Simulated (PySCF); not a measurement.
Several orderings of computed values.

Species are written as SMILES; each is one conformer at its optimised geometry, gas phase, non-relativistic unless stated. Electronic properties by PySCF.

Dipoles, sizes and rotational constants follow the conformer. The torsions of the flexible species, by atom-mapped SMILES:
- `[CH3:1][O:2][SiH2:3][NH:4][CH:5]1[CH2:6][CH2:7][CH2:8]1`: C1–O2–Si3–N4 170°, O2–Si3–N4–C5 165°, Si3–N4–C5–C6 36°
- `[CH2:1]=[CH:2][Si@H:3]([OH:4])[N:5]([CH3:6])[CH2:7][CH3:8]`: C1–C2–Si3–O4 -153°, C2–Si3–N5–C6 156°, Si3–N5–C7–C8 -82°, H–O4–Si3–C2 53°
- `[CH3:1][C@H:2]([CH2:3][NH2:4])[C:5](=[O:6])[CH2:7][SiH3:8]`: C1–C2–C3–N4 169°, C1–C2–C5–O6 -158°, C2–C5–C7–Si8 167°, H–N4–C3–C2 -62°, H–N4–C3–C2 56°
- `[F:1][C@H:2]([Cl:3])[SiH2:4][CH2:5][CH:6]1[CH2:7][CH2:8][CH2:9]1`: F1–C2–Si4–C5 69°, C2–Si4–C5–C6 -57°, Si4–C5–C6–C7 -171°
- `[CH2:1][CH2:2][N:3]([CH2:4][CH3:5])[CH2:6][CH3:7]`: C1–C2–N3–C4 -67°, C2–N3–C4–C5 -144°, C2–N3–C6–C7 58°
- `[O:1]=[c:2]1[o:3][cH:4][c:5]([OH:6])[o:7]1`: H–O6–C5–C4 0°
- `[CH3:1][N:2]([CH3:3])[CH2:4][CH2:5][SiH2:6][CH:7]([Cl:8])[Cl:9]`: C1–N2–C4–C5 143°, N2–C4–C5–Si6 -25°, C4–C5–Si6–C7 -164°, C5–Si6–C7–Cl8 -179°
- `[CH3:1][CH2:2][CH2:3][NH:4][SiH2:5][C:6]([CH3:7])=[O:8]`: C1–C2–C3–N4 -178°, C2–C3–N4–Si5 88°, C3–N4–Si5–C6 -173°, N4–Si5–C6–C7 -168°
- `[O:1]=[C:2]1[CH2:3][SiH:4](/[C:5]([SiH3:6])=[CH:7]/[SiH3:8])[CH2:9]1`: C3–Si4–C5–Si6 75°

The conformers of `CC[C@@H]1CC[Si@@H](O)N1` and `C=C(CO[Si@H](N)O)C(C)=O` aren't listed.

Question: Rank by HOMO energy, highest first (PBE0/pcSseg-1 at GFN2-xTB geometries).
A. `C=C(CO[Si@H](N)O)C(C)=O`
B. `CC[C@@H]1CC[Si@@H](O)N1`
C. `F[C@H](Cl)[SiH2]CC1CCC1`
D. `CO[SiH2]NC1CCC1`
E. `C=C[Si@H](O)N(C)CC`
F. `C[C@H](CN)C(=O)C[SiH3]`

Answer: E (-6.12 eV), D (-6.44 eV), B (-6.62 eV), F (-6.74 eV), A (-7.56 eV), C (-8.05 eV).

Question: Give the two extremes of that set in hartree.

Answer: `F[C@H](Cl)[SiH2]CC1CCC1`: -0.296 Eh; `C=C[Si@H](O)N(C)CC`: -0.225 Eh.

Question: Rank by smallest rotational constant, lowest first (GFN2-xTB).
A. `CO[SiH2]NC1CCC1`
B. `O=c1occ(O)o1`
C. `C1CCC1C[SiH2][C@@H](Cl)F`
D. `C[C@H](CN)C(=O)C[SiH3]`
E. `C(CN(C)C)[SiH2]C(Cl)Cl`
F. `[CH2]CN(CC)CC` [radical]

Answer: E (0.431 GHz), C (0.600 GHz), A (0.743 GHz), D (0.842 GHz), F (1.415 GHz), B (1.782 GHz).

Question: Give the two extremes of that set in cm⁻¹.

Answer: `CN(C)CC[SiH2]C(Cl)Cl`: 0.0144 cm⁻¹; `O=c1occ(O)o1`: 0.0594 cm⁻¹.

Question: Rank by dipole moment, highest first (PBE0/pcSseg-1 at GFN2-xTB geometries).
A. `C=C[Si@H](O)N(C)CC`
B. `C[C@H](CN)C(=O)C[SiH3]`
C. `CN(C)CC[SiH2]C(Cl)Cl`
D. `F[C@H](Cl)[SiH2]CC1CCC1`

Answer: C (5.67 D), B (2.96 D), D (1.80 D), A (0.95 D).

Question: Rank by HOMO–LUMO gap, highest first (PBE0/pcSseg-1 at GFN2-xTB geometries).
A. `O=C1C[SiH](/C([SiH3])=C/[SiH3])C1`
B. `CC[C@@H]1CC[Si@@H](O)N1`
C. `CCCN[SiH2]C(C)=O`
D. `CN(C)CC[SiH2]C(Cl)Cl`

Answer: B (7.95 eV), D (7.63 eV), C (5.76 eV), A (5.45 eV).

Run times: 11 timed runs behind this (inputs of 9 to 22 atoms) took 34 s to 1.8 min of wall time each (median 80 s), on one thread of various Arm Neoverse and Intel Xeon processors. The hosts were shared with other jobs, which can slow a run.
